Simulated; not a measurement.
The numbers below are computed, except where a source is named.
Task: These are the eigenvalues of the occupied orbitals of an atom or ion with whole-number occupations (Ry). Code: a radial shooting solver on a logarithmic mesh with Libxc functionals. Model: Dirac Kohn-Sham, PBE, spin-unpolarised, spherical densities, finite nucleus; Fermi nuclear charge, rms radius of each element as measured or else 0.836 A^(1/3) + 0.57 fm.

orbital  eigenvalue
1s1/2     -14062.85
2s1/2     -2856.354
2p1/2     -2785.765
2p3/2     -1988.997
3s1/2     -764.5078
3p1/2     -729.1979
3p3/2     -536.6866
3d3/2     -480.5340
3d5/2     -447.6312
4s1/2     -217.7595
4p1/2     -200.3362
4p3/2     -145.5411
4d3/2     -118.2555
4d5/2     -109.4028
4f5/2     -73.59518
4f7/2     -70.99280
5s1/2     -56.04571
5p1/2     -48.23852
5p3/2     -32.58726
5d3/2     -21.16937
5d5/2     -18.95338
6s1/2      -9.87861
6p1/2      -7.07561
5f5/2      -5.51979
5f7/2      -5.05568
6p3/2      -3.85659
6d3/2      -0.74628
7s1/2      -0.68534
6d5/2      -0.51307

Which element is it, and in what charge state? The configuration may be excited. Open shells, if any, fill j = l - 1/2 first.

Result: Z = 112, copernicium, charge 0: Cn in [Rn] 5f14 6d10 7s2. The list shows which subshells hold electrons but not how many an open one holds; the 1s level, -7031.4 hartree, gives Z - s = 118.6 by -(Z - s)^2/2, which with screening and relativity narrows Z to a few neighbours, and the depths of the outer levels then fix element, charge and occupations together.

The run behind this needed 0.2 s (wall time) on one thread (processor not recorded).
